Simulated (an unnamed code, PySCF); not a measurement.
Donor–acceptor adduct: BFH2 (SMILES BF) (first 4 atoms) with NH3 (SMILES N); geometry from B3LYP-D3(BJ)/def2-TZVP, rigid monomers moved along the line of their centres of mass till B1···N5 is 2.96 Å.
(charge 0, multiplicity 1):
```xyz
8

B     -0.1265    -0.3731     1.4373
F      0.9369     0.3792     0.9221
H     -1.2210     0.0935     1.2095
H     -0.0257    -1.5662     1.2531
N     -0.2053    -0.3516     4.3998
H     -0.2555     0.6318     4.6538
H      0.7019    -0.7073     4.6907
H     -0.9296    -0.8556     4.9034
```

Monomers are frozen at their geometry in the pair; levels with a basis set take the counterpoise correction.

Frozen-core correlation. CBS: X⁻³ extrapolation of the correlation energy, Hartree–Fock from the larger set.

Run with the unnamed code (Gaussian basis) for Hartree–Fock, density functionals and correlated methods; PySCF for the dispersion terms. Values without a source in brackets are computed.

PBE/def2-TZVPPD gives -34.7 kJ/mol for the interaction energy.

Task: How do the other levels lie against it? Give each less PBE: PBE-D3(BJ)/def2-TZVPPD, r2SCAN/def2-TZVPPD, PBE0/def2-TZVPPD, wB97M-V/def2-TZVPPD, MP2/CBS(aug-cc-pVDZ, aug-cc-pVTZ), MP2/CBS(aug-cc-pVDZ, aug-cc-pVTZ) + ΔCCSD(T)/aug-cc-pVDZ.

Result: PBE-D3(BJ)/def2-TZVPPD -2.5; r2SCAN/def2-TZVPPD -1.1; PBE0/def2-TZVPPD 1.4; wB97M-V/def2-TZVPPD 0.6; MP2/CBS(aug-cc-pVDZ, aug-cc-pVTZ) 2.0; MP2/CBS(aug-cc-pVDZ, aug-cc-pVTZ) + ΔCCSD(T)/aug-cc-pVDZ 2.4 kJ/mol. 4 of 6 lie above PBE; the widest gap is to PBE-D3(BJ)/def2-TZVPPD.

The unnamed code is a program for electronic structure.
